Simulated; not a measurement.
Results at the PBE0-D4/def2-TZVP geometry: LUMO energy (PBE0/def2-TZVPP) 0.64 eV; HOMO energy (PBE0/def2-TZVPP) -7.76 eV; LUMO energy (ωB97M-V/def2-TZVPP) 1.95 eV.

Each molecule was computed in one conformer, which needn't be the lowest.

(1) Which molecule gave them?
A. `C[Se]B(C)F`
B. `CNB(C)O`
C. `BNCOC`
D. `CCB(N)O`

Results:

(1) D. The others give `CNB(C)O`: 0.68, -7.16, 2.02; `C[Se]B(C)F`: -0.22, -6.98, 1.77; `BNCOC`: 0.08, -7.67, 1.88.

Wall times of runs on species here: PBE0-D4/def2-TZVP vibrational analysis (2 runs), 97 s to 5.4 min each. They ran on 4 threads (processor not recorded). Development build of the program.
